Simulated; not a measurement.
A set of 12 reactions (hydrogenolysis), with CCSD(T)/CBS values in kJ/mol:

```
                                                     reaction      ΔE
                   `C[BH][AlH][F]` + H₂ → `C[BH][AlH2]` + H–F   173.1
                                `OBC(F)S` + H₂ → `OBCF` + H₂S   -49.5
                        `CCCC#CCCCC` + H₂ → `C#CCCCC` + `CCC`   -38.8
                       `C[SiH]1CN1` + H₂ → `C1N[SiH2]1` + CH₄   -21.7
`[SiH3]O[SiH](Cl)O[SiH3]` + H₂ → `[SiH3]O[SiH2]O[SiH3]` + HCl    97.6
      `CO[Si](O)([SiH3])Cl` + H₂ → `O[SiH]([SiH3])Cl` + CH₃OH   100.2
               `[CH3][Ga]([F])[I]` + H₂ → `[F][GaH][I]` + CH₄   -18.2
     `C[SiH](O)[Si](O)(O)O` + H₂ → `C[SiH](O)[SiH](O)O` + H₂O   100.7
       `C=C1[Se][SiH]1[SiH3]` + H₂ → `C=C1[SiH2][Se]1` + SiH₄    -8.7
                              `FC(F)CBr` + H₂ → `FCF` + `CBr`   -45.6
               `N=[CH][GeH2][SH]` + H₂ → `[SH][GeH3]` + `C=N`   -33.3
                                  `COCCF` + H₂ → `CCOC` + H–F  -111.9
```

Computed with an electronic-structure code on PBE0-D4/def2-TZVP structures; ΔE is electronic, products minus reactants. CCSD(T)/CBS is the MP2 limit (def2-TZVPP, def2-QZVPP) plus CCSD(T) − MP2 in def2-TZVPP, frozen cores. This one scheme is used for every species. Functionals use def2-TZVPP. def2 core potentials past Kr. For Br, Ga, Ge, I, Se outer-core shells are correlated without core-valence functions, which leaves a few kJ/mol of doubt a bond. Scalar relativity is left out up to krypton. One conformer a species, not always the lowest.

Question: Give the mean, mean absolute and largest difference (level minus CCSD(T)/CBS, kJ/mol) for: PBE-D4, r2SCAN-D4, PBE0-D4, ωB97X-V, B2PLYP, PBE0, MP2/def2-TZVPP, SCS-MP2/def2-TZVPP, CCSD(T)/def2-TZVPP, HF/def2-QZVPP, MP2/def2-QZVPP, SCS-MP2/def2-QZVPP, HF/CBS(def2), CCSD/CBS(def2). (Estimate.)

Answer: the program gave:
| level | mean | mean absolute | largest |
| --- | --- | --- | --- |
| PBE-D4 | 3.0 | 5.7 | 13.7 |
| r2SCAN-D4 | 4.5 | 5.3 | 13.3 |
| PBE0-D4 | -1.0 | 4.0 | -9.0 |
| ωB97X-V | -0.7 | 3.3 | 14.6 |
| B2PLYP | -4.1 | 6.1 | -8.9 |
| PBE0 | -6.1 | 6.8 | -15.5 |
| MP2/def2-TZVPP | 3.1 | 3.8 | 7.2 |
| SCS-MP2/def2-TZVPP | -1.8 | 3.1 | -9.0 |
| CCSD(T)/def2-TZVPP | -1.9 | 2.5 | -5.5 |
| HF/def2-QZVPP | -19.7 | 20.4 | -34.7 |
| MP2/def2-QZVPP | 4.2 | 5.1 | 7.5 |
| SCS-MP2/def2-QZVPP | -0.9 | 2.3 | -7.0 |
| HF/CBS(def2) | -19.7 | 20.4 | -34.7 |
| CCSD/CBS(def2) | -4.4 | 4.4 | -7.9 |

The largest T1 diagnostic in the set is 0.013, for `OBC(F)S` (customary mark 0.02).

CCSD(T)/CBS is a level of theory with its own doubt, and the functionals carry their triple-zeta basis error, so these figures describe this set and don't rank the functionals.

Wall times of runs on species here (2 to 25 atoms): PBE-D4/def2-TZVPP single point (35 runs), 0.1 to 7.5 s each on 2 to 4 threads, plus one NVIDIA H100 GPU for 6 of the runs; wB97X-V/def2-TZVPP single point (35 runs), 0.15 to 14 s each on 2 to 4 threads, plus one NVIDIA H100 GPU for 6 of the runs; MP2/def2-QZVPP single point (25 runs), 3.6 to 48 s each on 2 to 4 threads, plus one NVIDIA H100 GPU for 6 of the runs; PBE0-D4/def2-TZVP vibrational analysis (27 runs), 0.15 s to 5.2 min each on 2 to 4 threads, plus one NVIDIA H100 GPU for one of the runs. They ran on various AMD EPYC and Arm Neoverse processors (where recorded). Some hosts and some GPUs were shared, so the times are rough. The program was a development build.
